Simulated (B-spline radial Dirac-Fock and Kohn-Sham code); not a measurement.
## At⁴⁹⁺: scattering cross sections and density moments

System: the At⁴⁹⁺ ion in the configuration 1s2 2s2 2p6 3s2 3p6 3d10 4s2 4p6.

The computed values come from a radial atomic solver: Dirac-Fock densities.

```
Sum of ⟨r⟩                          : 6.004 bohr
Sum of ⟨r²⟩                         : 1.571 bohr²
Sum of ⟨1/r⟩                        : 592.03 per bohr
Langevin diamagnetic susceptibility : -1.24 × 10⁻⁶ cm³/mol
Lamb shielding (α²/3)Σ⟨1/r⟩         : 10510 ppm
```

Coherent scattering is the Thomson cross section weighted by f₀², without anomalous dispersion; incoherent scattering is Klein-Nishina weighted by S. The Lamb formula is the non-relativistic shielding expression. Electron correlation is left out. A dash stands where the photon energy is too low for the impulse approximation behind that column.

```tsv
hν (keV)	coherent (b)	incoherent (b)	incoherent per electron (b)
1	860.4	–	–
2	855.0	–	–
8.0478	759.4	–	–
10	713.4	–	–
20	479.3	4.794	0.133
50	172.1	9.742	0.271
100	61.41	12.29	0.341
1000	0.9550	7.429	0.206
```

Incoherent scattering overtakes coherent scattering between 100 and 1000 keV.
